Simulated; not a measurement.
`BC(F)BC` and `BCBC` differ in one atom or group.

PBE0-D4/def2-TZVP geometries, multiplicity 1. Each molecule was computed in one conformer, which needn't be the lowest.

| property | `BC(F)BC` |
| --- | --- |
| HOMO energy (PBE0/def2-TZVPP) / eV | -8.52 |
| size of the dipole moment (PBE/def2-TZVPP) / D | 2.14 |
| HOMO energy (B3LYP/def2-TZVPP) / eV | -8.31 |
| HOMO–LUMO gap (ωB97M-V/def2-TZVPP) / eV | 11.00 |
| HOMO–LUMO gap (B3LYP/def2-TZVPP) / eV | 6.29 |
| size of the dipole moment (B3LYP/def2-TZVPP) / D | 2.23 |

(1) Give the same properties after the change, and the shifts. (An estimate is asked.)

Results:

(1) Computed: 
```json
{"property": "HOMO energy (PBE0/def2-TZVPP) / eV", "`BCBC`": "-8.68", "shift": "-0.16"}
{"property": "size of the dipole moment (PBE/def2-TZVPP) / D", "`BCBC`": "0.88", "shift": "-1.26"}
{"property": "HOMO energy (B3LYP/def2-TZVPP) / eV", "`BCBC`": "-8.50", "shift": "-0.19"}
{"property": "HOMO–LUMO gap (ωB97M-V/def2-TZVPP) / eV", "`BCBC`": "11.19", "shift": "0.19"}
{"property": "HOMO–LUMO gap (B3LYP/def2-TZVPP) / eV", "`BCBC`": "6.55", "shift": "0.26"}
{"property": "size of the dipole moment (B3LYP/def2-TZVPP) / D", "`BCBC`": "0.79", "shift": "-1.44"}
```

With PBE0 the HOMO falls by 0.16 eV and the LUMO rises by 0.05 eV, so the gap widens by about 0.21 eV. PBE moves the HOMO by -0.33 eV and ωB97M-V by -0.12 eV. Dipoles are sizes alone; their direction can turn.

B3LYP here is the variant with VWN-RPA as its local correlation; programs differ in this.

Positive LUMOs are unbound, so they and the gaps depend on the basis.

Wall times of runs on species here (12 atoms): PBE0-D4/def2-TZVPP single point (2 runs), 2.9 to 4 s each on 2 to 4 threads; B97M-V/def2-TZVPP single point, 14 s on 2 threads; wB97M-V/def2-TZVPP single point (2 runs), 14 to 17 s each on 2 to 4 threads; PBE0-D4/def2-TZVP relaxation (2 runs), 34 to 87 s each on 2 to 4 threads; PBE0-D4/def2-TZVP vibrational analysis, 3.3 min on 2 threads. The processor was Arm Neoverse V1. The hosts were shared, so the times are rough. The program was a development build.
